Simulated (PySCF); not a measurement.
Cl₄Ti (SMILES [Cl][Ti]([Cl])([Cl])[Cl]), singlet, geometry from GFN2-xTB (such geometries of metal compounds can be far from the true shape).

Here is a job for PySCF.
```python
from pyscf import gto, scf, dft

mol = gto.Mole()
mol.atom = '''
    Ti   -0.00000000   -0.00000000   -0.00000000
    Cl    1.68598647   -0.53254751   -1.15362652
    Cl    0.61270013    0.47649048    1.96330506
    Cl   -0.94593491    1.67582411   -0.86823504
    Cl   -1.35275169   -1.61976707    0.05855650
'''
mol.basis = 'sto-3g'
mol.verbose = 4
mol.build()

mf = dft.RKS(mol)
mf.xc = 'wb97m_v'
mf.kernel()
```

Q: What does this run give for the number of basis functions, HOMO energy, nuclear repulsion energy, Mulliken (on the basis functions themselves) charges in atom order, total energy?

A: 
```
Item                                                                                                              Result
------------------------------------------------------------------  ----------------------------------------------------
number of basis functions                                                                                             54
HOMO energy                                                                                                    -10.41 eV
nuclear repulsion energy                                                                                     641.1431 Eh
Mulliken (on the basis functions themselves) charges in atom order  Ti1 0.79, Cl2 -0.20, Cl3 -0.20, Cl4 -0.20, Cl5 -0.20
total energy                                                                                               -2662.1453 Eh
```

Q: Roughly what does it cost on one core?

A: roughly 2.5 core-minutes.
